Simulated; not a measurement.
All-electron atom: Rh3+ in [Ar] 3d10 4s2 4p5.5 4d6 5p0.5 (fractional occupations, a model configuration). All-electron calculation, scalar-relativistic Kohn-Sham, PBE, spin-polarised, spherical densities, point nucleus; open shells are filled with parallel spins first (spin-orbit coupling, left out, can overturn this in heavy ions). Program: a radial shooting solver on a logarithmic mesh with Libxc functionals.

Radial electron density D(r) = 4 pi r^2 rho(r):

```
   r/bohr * D(r) (the largest magnitude, 70.9, reaches the edge; | marks zero)
 0.001703 | *
 0.002271 |  *
 0.003029 |     *
 0.004008 |        *
 0.005345 |            *
  0.00713 |                  *
 0.009433 |                          *
  0.01258 |                                  *
  0.01665 |                                        *
   0.0222 |                                           *
  0.02961 |                                          *
  0.03918 |                                      *
  0.05226 |                                      *
  0.06915 |                                             *
  0.09223 |                                                      *
    0.123 |                                                   *
   0.1628 |                                       *
   0.2171 |                                    *
   0.2895 |                                          *
   0.3831 |                                     *
   0.5109 |                   *
    0.676 |          *
   0.9017 |           *
    1.203 |        *
    1.591 |   *
    2.122 |*
    2.831 *
    3.745 *
    4.995 *
    6.609 *
```

D(r) has 4 maxima, at r = 0.0229, 0.102, 0.309, 0.909 bohr, and minima at 0.0456, 0.200, 0.715 bohr, inside which lie 2.02, 11.16, 29.10 electrons.

Time and hardware: the run behind this took 0.35 s of wall time on one thread (processor not recorded).
